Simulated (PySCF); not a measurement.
CH6ClFOSi2, SMILES [Si@](Cl)(O)(C)[SiH2]F. Atoms are numbered in the order given.

```xyz
12

C      2.3688    -0.1760    -0.3149
Si     0.6117     0.1813     0.2235
O      0.5027     0.5563     1.8410
Cl    -0.0583     1.8021    -0.9264
Si    -0.8641    -1.5988    -0.1453
F     -2.3850    -1.1151     0.2023
H      2.7938    -1.0080     0.2698
H      3.0067     0.7114    -0.1699
H      2.4022    -0.4426    -1.3832
H      0.9151     1.3735     2.1484
H     -0.5429    -2.7775     0.7090
H     -0.8197    -2.0061    -1.5788
```
Charge 0, spin multiplicity 1.

Geometry: B3LYP-D3(BJ)/def2-SVP. The structure was generated by enumeration; whether it is a known compound was not checked. The values are those of a single conformer.

Two levels are set side by side: PBE/pcSseg-1 (PySCF) and PBE0/pcSseg-1 (PySCF). GIAO shifts against CFCl3 (¹⁹F), H2O (¹⁷O), HCl (³⁵Cl), TMS (²⁹Si), TMS (¹H), TMS (¹³C) at the same level; non-relativistic, no solvent, atoms listed together averaged. Without spin–orbit terms, shifts of atoms bonded to Cl or Br come out too high at both levels. Differences are taken from unrounded values.

| quantity | PBE |
|---|---|
| δ(¹³C) of C1 (ppm) | 9.1 |
| δ(²⁹Si) of Si2 (ppm) | 27.5 |
| δ(¹⁷O) of O3 (ppm) | 79.5 |
| δ(³⁵Cl) of Cl4 (ppm) | 101.0 |
| δ(²⁹Si) of Si5 (ppm) | -1.6 |
| δ(¹⁹F) of F6 (ppm) | -298.5 |
| δ(¹H) of H10 (ppm) | 2.13 |

**Question.** These are the PBE values. What does PBE0 give? (The exact figures need the calculation; the answer reports its results.)

**Answer.** 
| quantity | PBE0 | PBE minus PBE0 |
|---|---|---|
| δ(¹³C) of C1 (ppm) | 8.2 | 0.8 |
| δ(²⁹Si) of Si2 (ppm) | 26.2 | 1.3 |
| δ(¹⁷O) of O3 (ppm) | 67.7 | 11.8 |
| δ(³⁵Cl) of Cl4 (ppm) | 76.7 | 24.3 |
| δ(²⁹Si) of Si5 (ppm) | -2.0 | 0.4 |
| δ(¹⁹F) of F6 (ppm) | -273.0 | -25.5 |
| δ(¹H) of H10 (ppm) | 2.24 | -0.10 |

Rough cost on one machine, each run with all the roots and properties that it gave: PBE0 against PBE within a factor of 2.
